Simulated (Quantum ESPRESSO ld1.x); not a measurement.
Results of a calculation; reference values are marked as such.
Problem. The aim is the lawrencium ion Lr+ in [Rn] 5f14 7s2. What will ld1.x (Quantum ESPRESSO 7.5) do with this input?

```
 &input
    zed=103.0,
    iswitch=1,
    rel=0,
    dft='PW',
    config='[Rn] 5f14 7s2 7s2',
    prefix='ld1',
    max_out_wfc=37,
    file_charge='ld1.rho',
 /
```

Solution. Refused. The program stops in el_config with "wavefunction 7S found too many times": a shell may stand twice only as spin up and down (lsd = 1) or as its two j (rel = 2, l > 0), within their capacities.

Output (excerpt):

```
     Program LD1 v.7.5 starts

 %%%%%%%%%%%%%%%%%%%%%%%%%%%%%%%%%%%%%%%%%%%%%%%%%%%%%%%%%%%%%%%%%%%%%%%%%%%%%%
     Error in routine el_config (18):
     wavefunction 7S found too many times
 %%%%%%%%%%%%%%%%%%%%%%%%%%%%%%%%%%%%%%%%%%%%%%%%%%%%%%%%%%%%%%%%%%%%%%%%%%%%%%

     stopping ...
```

Run on one thread of a shared host, so times are rough (Intel(R) Xeon(R) Processor @ 2.60GHz): 0.48 s of CPU time, 0.54 s wall.
